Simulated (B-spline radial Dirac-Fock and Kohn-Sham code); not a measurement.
**The Fe-like isoelectronic sequence (26 electrons), Z = 102 to 110**

Method: ΔSCF Dirac-Fock with Breit, self-energy and vacuum polarisation, finite nucleus, configuration average. Computed with a radial atomic solver. Binding energies in eV, tabulated ground configurations ([Ar] 3d8 throughout). Electron correlation is not included.

```
  ion        1s    2p1/2    2p3/2  outermost level  NIST ionisation energy
No⁷⁶⁺  155113.1  34036.9  27576.9     10195.8 (3d)             10060 ± 110
Lr⁷⁷⁺  159001.7  35011.7  28209.7     10451.9 (3d)             10310 ± 120
Rf⁷⁸⁺  162977.3  36011.5  28850.1     10711.2 (3d)             10560 ± 120
Db⁷⁹⁺  167037.6  37037.1  29498.1     10973.8 (3d)             10820 ± 140
Sg⁸⁰⁺  171185.1  38089.5  30153.7     11239.8 (3d)             11080 ± 150
Bh⁸¹⁺  175422.6  39169.8  30817.0     11509.1 (3d)             11340 ± 160
Hs⁸²⁺  179756.1  40279.3  31488.0     11781.6 (3d)             11610 ± 170
Mt⁸³⁺         ?        ?        ?                ?                       ?
Ds⁸⁴⁺  188691.1  42590.3  32853.1     12336.8 (3d)             12140 ± 200
```

Task: Fill in the row of Mt⁸³⁺.

Result: 1s 184172.7, 2p1/2 41418.9, 2p3/2 32166.7, outermost 12057.6 (3d), NIST 11870 ± 190 eV.

NIST's values are for the lowest levels; a dash marks a value that is missing or belongs to another shell. Their kind here: theoretical. Where a p, d or f shell is open in either ion the computed value averages over both j values and all terms, while the table refers to the lowest levels; that difference holds spin-orbit splitting (largest in heavy or highly charged ions), term energies where several electrons share open shells, and correlation, and it can reach 10 % or more.
